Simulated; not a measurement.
The numbers below are computed, except where a source is named.
Es XLIII, 57 electrons, occupied as [Kr] 4d10 4f10 6d1 (not the ground configuration).

Code: a radial shooting solver on a logarithmic mesh with Libxc functionals. Model: scalar-relativistic Kohn-Sham, LDA (Slater exchange, Perdew-Wang correlation), spin-polarised, spherical densities, finite nucleus; open shells are filled with parallel spins first (spin-orbit coupling, left out, can overturn this in heavy ions); Fermi nuclear charge, rms radius 5.85 fm (estimated from 0.836 A^(1/3) + 0.57 fm).

Energy parts (eV):
total: -890927.55
kinetic: 1087591.18
electron-nucleus: -2192886.63
Hartree: 226746.65
exchange-correlation: -12378.74

Orbitals (lengths in bohr, moments of r in powers of bohr; <r^-3> diverges for s and p1/2):
| orbital | occ. | eigenvalue (eV) | <r^-3> |
|---|---|---|---|
| 1s up | 1 | -140568.8 | - |
| 1s down | 1 | -140568.8 | - |
| 2s up | 1 | -28395.52 | - |
| 2s down | 1 | -28394.88 | - |
| 2p up | 3 | -23264.68 | 65330 |
| 2p down | 3 | -23264.08 | 65330 |
| 3s up | 1 | -8538.931 | - |
| 3s down | 1 | -8532.532 | - |
| 3p up | 3 | -7135.065 | 16430 |
| 3p down | 3 | -7128.179 | 16450 |
| 3d up | 5 | -6056.059 | 1700 |
| 3d down | 5 | -6050.453 | 1703 |
| 4s up | 1 | -3369.430 | - |
| 4s down | 1 | -3360.398 | - |
| 4p up | 3 | -2894.768 | 4846 |
| 4p down | 3 | -2886.415 | 4832 |
| 4d up | 5 | -2476.060 | 477.9 |
| 4d down | 5 | -2467.790 | 476.2 |
| 4f up | 7 | -2069.234 | 115.0 |
| 4f down | 3 | -2059.689 | 114.7 |
| 6d up | 1 | -892.4924 | 91.44 |
| 6d down | 0 | -884.0895 | 91.08 |

The highest occupied level is 6d up at -892.49 eV. Summed over all electrons, <r^2> = 4.089 bohr^2, which gives a Langevin (diamagnetic) susceptibility term of -3.24 x 10^-6 cm^3/mol. Spin moment in Bohr magnetons: 5.

The run behind this took 0.21 s (wall time) on one thread (processor not recorded).
